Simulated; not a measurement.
C7H10 can be A, `C=CC(C=C)=CC`, or B, `C=CC1(C=C)CC1`.

Calculated with an electronic-structure code (gas phase, PBE0-D4/def2-TZVP geometries, no zero-point term in ΔE). CCSD(T)/CBS adds triple-zeta CCSD(T) − MP2 to the extrapolated MP2 energy (def2 sets, frozen cores). DFT in def2-TZVPP. B3LYP here is the variant with VWN-RPA as its local correlation; programs differ in this. Each species was taken in one conformer, which may not be the lowest.

A:

```xyz
17

C    -0.715    1.686    1.258
C     0.219    0.922    0.699
C    -0.015   -0.277   -0.119
C    -1.086   -1.220    0.208
C    -1.799   -1.290    1.329
C     0.763   -0.556   -1.182
C     1.902    0.241   -1.707
H    -1.772    1.476    1.151
H    -0.441    2.567    1.826
H     1.258    1.214    0.828
H    -1.269   -1.966   -0.562
H    -2.543   -2.066    1.458
H    -1.655   -0.600    2.152
H     0.531   -1.462   -1.738
H     2.100    1.140   -1.124
H     1.705    0.553   -2.738
H     2.817   -0.361   -1.738
```

B:

Z-matrix (Å, degrees):
```
C
C 1 1.493
C 1 1.484 2 120.2
C 1 1.484 2 120.2 3 150.3
C 1 1.520 2 59.5 3 -104.8
H 2 1.082 1 118.0 3 -147.1
H 2 1.082 1 118.0 3 -3.2
C 3 1.325 1 126.8 2 18.5
H 3 1.089 1 114.5 2 -161.4
C 4 1.325 1 126.8 2 -18.5
H 4 1.089 1 114.4 2 161.4
H 5 1.083 1 117.0 2 -108.2
H 5 1.083 1 117.0 2 108.2
H 8 1.084 3 122.1 1 1.4
H 8 1.083 3 121.0 1 -178.8
H 10 1.083 4 121.0 1 178.8
H 10 1.084 4 122.1 1 -1.4
```

Which isomer does CCSD(T)/CBS put lower? Give the gap. (Estimate.)

Computed: A, by 10.8 kcal/mol.

Give E(B) − E(A) in kcal/mol with CCSD/def2-TZVPP, MP2/def2-TZVPP, PBE-D4, B3LYP, ωB97M-V, CCSD(T)/def2-SVP, r2SCAN-D4. (Best estimate.)

Computed: CCSD/def2-TZVPP 9.8, MP2/def2-TZVPP 8.3, PBE-D4 11.1, B3LYP 14.1, ωB97M-V 8.6, CCSD(T)/def2-SVP 9.7, r2SCAN-D4 11.2. None reverses the order clearly.

Largest T1 diagnostic: 0.011.

In def2-TZVPP, CCSD(T) changes the Hartree–Fock value by −1.7 kcal/mol (the triples alone add +0.7 kcal/mol) and MP2 changes it by −3.9 kcal/mol. Leaving LDA and LC-ωPBE aside and taking each functional with its dispersion term where it has one, the values, not all of them listed here, spread over 9.3 kcal/mol, from ωB97X-V to BLYP-D4. LDA lies −3.0 kcal/mol from PBE without D4.

Wall times of runs on species here (17 atoms): BLYP-D4/def2-TZVPP single point (2 runs), 2.2 to 3 s each; PBE0-D4/def2-TZVPP single point (2 runs), 2.1 to 3.5 s each; B97M-V/def2-TZVPP single point (2 runs), 2.9 to 5.5 s each; CCSD(T)/def2-SVP single point (2 runs), 5 to 5.5 s each; wB97M-V/def2-TZVPP single point (2 runs), 8 to 13 s each; PBE0-D4/def2-TZVP relaxation (2 runs), 40 to 60 s each. They ran on one NVIDIA H100 GPU, with 2 threads of AMD EPYC 7R13. The hosts and some GPUs were shared with other jobs. The program was a development build.
